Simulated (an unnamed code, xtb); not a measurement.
One start relaxed at several levels (xtb for GFN2-xTB, else the unnamed code in def2-TZVP with def2 ECPs; correlated levels with the program's default frozen cores; the unnamed code runs restricted): Cd2S2, start arrangement: rhombus, atoms in the order Cd-S-Cd-S.

```xyz
4

Cd    -1.2747     0.2313     0.3516
S     -0.1233     1.7185    -1.5774
Cd     1.2747    -0.2313    -0.3516
S      0.1233    -1.7185     1.5774
```
Charge 0, spin multiplicity 1.

MP2 started from a stationary point reached with PBE0-D3(BJ)/def2-TZVP with def2 ECPs. Bonds are judged by distance (1.2 times the sum of covalent radii, 1.32 for bridging hydrogen, 1.5 where pieces are held stiffly; atoms across a flat four-ring of two O, N, S or halogen bridges, and doubly bridged s-block atoms, are not joined).

```
level        first stationary point  lowering from it (kcal/mol)                                                                           final structure  point group  Cd–S bonds (Å)  lowest mode (cm⁻¹)  rough cost (core-s, shared machine)
-----------  ----------------------  ---------------------------  ----------------------------------------------------------------------------------------  -----------  --------------  ------------------  -----------------------------------
GFN2-xTB                    minimum                          0.0  network as at the start; planar, 4 bonds (2 Cd with 2 neighbours, 2 S with 2 neighbours)          D2h           2.455                  64                                    -
PBE0-D3(BJ)                 minimum                          0.0  network as at the start; planar, 4 bonds (2 Cd with 2 neighbours, 2 S with 2 neighbours)          D2h           2.438                 108                                   60
MP2                         minimum                          0.0  network as at the start; planar, 4 bonds (2 Cd with 2 neighbours, 2 S with 2 neighbours)          D2h             [?]                 [?]       200 (from a pre-relaxed start)
```

Question: Estimate the withheld MP2 entries.

Answer: 
- MP2, Cd–S bonds (Å): 2.412
- MP2, lowest mode (cm⁻¹): 109

Spin–orbit coupling is left out, which matters for heavy atoms. The multiplicity was held at 1; other spin states were not compared, and one may lie lower.
